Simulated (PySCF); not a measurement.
A calculated (r2SCAN, PySCF 2.14, x2c-TZVPPall with one added diffuse shell each of s, p, d, f type, scalar relativity by spin-free X2C-1e) atom or ion has these occupied shells.

```json
{"shell": "1s α", "electrons": "1", "orbital energy (eV)": "-95619.8", "rms radius, mean of both spins (bohr)": "0.0172"}
{"shell": "1s β", "electrons": "1", "orbital energy (eV)": "-95619.7", "rms radius, mean of both spins (bohr)": "0.0172"}
{"shell": "2s α", "electrons": "1", "orbital energy (eV)": "-17378.4", "rms radius, mean of both spins (bohr)": "0.0695"}
{"shell": "2s β", "electrons": "1", "orbital energy (eV)": "-17378.4", "rms radius, mean of both spins (bohr)": "0.0695"}
{"shell": "2p α", "electrons": "3", "orbital energy (eV)": "-14870.6", "rms radius, mean of both spins (bohr)": "0.0644"}
{"shell": "2p β", "electrons": "3", "orbital energy (eV)": "-14870.6", "rms radius, mean of both spins (bohr)": "0.0644"}
{"shell": "3s α", "electrons": "1", "orbital energy (eV)": "-4269.5", "rms radius, mean of both spins (bohr)": "0.177"}
{"shell": "3s β", "electrons": "1", "orbital energy (eV)": "-4269.4", "rms radius, mean of both spins (bohr)": "0.177"}
{"shell": "3p α", "electrons": "3", "orbital energy (eV)": "-3551.3", "rms radius, mean of both spins (bohr)": "0.181"}
{"shell": "3p β", "electrons": "3", "orbital energy (eV)": "-3551.2", "rms radius, mean of both spins (bohr)": "0.181"}
{"shell": "3d α", "electrons": "5", "orbital energy (eV)": "-2810.8", "rms radius, mean of both spins (bohr)": "0.165"}
{"shell": "3d β", "electrons": "5", "orbital energy (eV)": "-2810.8", "rms radius, mean of both spins (bohr)": "0.165"}
{"shell": "4s α", "electrons": "1", "orbital energy (eV)": "-1029.2", "rms radius, mean of both spins (bohr)": "0.386"}
{"shell": "4s β", "electrons": "1", "orbital energy (eV)": "-1029.1", "rms radius, mean of both spins (bohr)": "0.386"}
{"shell": "4p α", "electrons": "3", "orbital energy (eV)": "-791.51", "rms radius, mean of both spins (bohr)": "0.412"}
{"shell": "4p β", "electrons": "3", "orbital energy (eV)": "-791.36", "rms radius, mean of both spins (bohr)": "0.412"}
{"shell": "4d α", "electrons": "5", "orbital energy (eV)": "-514.45", "rms radius, mean of both spins (bohr)": "0.436"}
{"shell": "4d β", "electrons": "5", "orbital energy (eV)": "-514.29", "rms radius, mean of both spins (bohr)": "0.436"}
{"shell": "4f α", "electrons": "7", "orbital energy (eV)": "-217.09", "rms radius, mean of both spins (bohr)": "0.455"}
{"shell": "4f β", "electrons": "7", "orbital energy (eV)": "-216.92", "rms radius, mean of both spins (bohr)": "0.455"}
{"shell": "5s α", "electrons": "1", "orbital energy (eV)": "-209.88", "rms radius, mean of both spins (bohr)": "0.838"}
{"shell": "5s β", "electrons": "1", "orbital energy (eV)": "-209.56", "rms radius, mean of both spins (bohr)": "0.838"}
{"shell": "5p α", "electrons": "3", "orbital energy (eV)": "-140.96", "rms radius, mean of both spins (bohr)": "0.948"}
{"shell": "5p β", "electrons": "3", "orbital energy (eV)": "-140.68", "rms radius, mean of both spins (bohr)": "0.948"}
{"shell": "5d α", "electrons": "5", "orbital energy (eV)": "-61.251", "rms radius, mean of both spins (bohr)": "1.19"}
{"shell": "5d β", "electrons": "5", "orbital energy (eV)": "-60.513", "rms radius, mean of both spins (bohr)": "1.19"}
{"shell": "6s α", "electrons": "1", "orbital energy (eV)": "-40.017", "rms radius, mean of both spins (bohr)": "2.00"}
{"shell": "6p α", "electrons": "3", "orbital energy (eV)": "-25.375", "rms radius, mean of both spins (bohr)": "2.45"}
{"shell": "6p β", "electrons": "1", "orbital energy (eV)": "-22.746", "rms radius, mean of both spins (bohr)": "2.45"}
```

Name the element and its charge.

At²⁺ (astatine, charge +2), in [Xe] 4f14 5d10 6s1 6p4, high-spin 4P determinant (an excited configuration).
